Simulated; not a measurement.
Reactions of CH5BO2Si, SMILES `B[SiH](O)C=O`.

Calculated with an electronic-structure code (gas phase, PBE0-D4/def2-TZVP geometries, no zero-point term in ΔE). CBS: MP2 limit from def2 TZ/QZ plus the TZ coupled-cluster correction, frozen cores. This one scheme is used for every species. DFT in def2-TZVPP. For Ge outer-core shells are correlated without core-valence functions, which leaves a few kJ/mol of doubt a bond. Scalar relativity is left out up to krypton. One conformer a species, not always the lowest.

```csv
reaction,r2SCAN-D4 (kJ/mol),CCSD(T)/CBS(def2) (kJ/mol)
`B[SiH](O)C=O` + SiH₄ → `B[SiH](O)[SiH3]` + `C=O`,-5,-6
`B[SiH](O)C=O` + GeH₄ → `B[SiH]([GeH3])C=O` + H₂O,60,61
`B[SiH](O)C=O` → `BC=O` + `O[SiH]`,171,158
`B[SiH](O)C=O` → `O=C[SiH2]BO`,-70,-70
`B[SiH](O)C=O` + CH₄ → `C[SiH](O)C=O` + BH₃,-10,-20
`B[SiH](O)C=O` + H–F → `B[SiH](O)F` + `C=O`,-149,-154
`B[SiH](O)C=O` → `C[SiH]1OB1O`,-311,-302
`B[SiH](O)C=O` + `N=C[SiH3]` → `O=C/N=C\[SiH3]` + `B[SiH2]O`,-21,-14
`B[SiH](O)C=O` + H₂O → `O=C[SiH](O)O` + BH₃,-120,-127
`B[SiH](O)C=O` → `O=CB(O)[SiH3]`,-75,-76
```

Largest T1 diagnostic: 0.021, for `BC=O`.

Wall times of runs on species here (2 to 12 atoms): PBE0-D4/def2-TZVPP single point (21 runs), 0.15 to 4.1 s each; PBE0-D4/def2-TZVP vibrational analysis (17 runs), 0.8 s to 3 min each. They ran on 2 to 4 threads of various AMD EPYC, Arm Neoverse and Intel Xeon processors (where recorded). Some hosts were shared with other jobs. The program was a development build.
